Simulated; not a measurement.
Reactions of CHClFGeNO, SMILES `O=C=[N][GeH]([F])[Cl]`.

Program: an electronic-structure code. Geometries: PBE0-D4/def2-TZVP. ΔE: electronic, gas phase. CCSD(T)/CBS adds triple-zeta CCSD(T) − MP2 to the extrapolated MP2 energy (def2 sets, frozen cores). This one scheme is used for every species, atoms too. Open shells (•) are unrestricted, without spin–orbit coupling. Spin–orbit coupling would lower the free atoms: a little for C, Cl, F, O; clearly for Ge. Bonds to Ge are less sure, by a few kJ/mol each and by 10 to 20 or more in all where they break to atoms, as the def2 sets lack core-valence functions. Scalar relativity is left out up to krypton. One conformer a species, not always the lowest.

Question: Order these by ΔE at CCSD(T)/CBS, lowest first. (Estimate.)
A. `O=C=[N][GeH]([F])[Cl]` + `C=N` → `C=[N][GeH]([F])[Cl]` + `N=C=O`
B. `O=C=[N][GeH]([F])[Cl]` + `F[Si](F)([SiH3])Cl` → `O=C=[N][Ge]([F])([Cl])[Cl]` + `F[SiH](F)[SiH3]`
C. `O=C=[N][GeH]([F])[Cl]` → `[F][Ge][Cl]` + `N=C=O`
D. `O=C=[N][GeH]([F])[Cl]` + `CN[SiH2]Cl` → `C[NH][GeH]([F])[Cl]` + `O=C=N[SiH2]Cl`
E. `O=C=[N][GeH]([F])[Cl]` + CH₄ → `[CH3][GeH]([F])[N]=C=O` + HCl
F. `O=C=[N][GeH]([F])[Cl]` → C• + Cl• + F• + Ge• + H• + N• + O•

Answer: D (-0.03 eV), A (+0.34 eV), B (+0.53 eV), E (+0.75 eV), C (+0.91 eV), F (+29.48 eV).

Largest T1 diagnostic: 0.018, for `N=C=O`.

Wall-clock times of runs on species here: PBE0-D4/def2-TZVP vibrational analysis (13 runs), 1.5 s to 3.6 min each. They ran on 2 to 4 threads of various AMD EPYC, Arm Neoverse and Intel Xeon processors (where recorded), plus one NVIDIA H100 GPU for one of the runs. Some shared hosts and GPUs; development build.
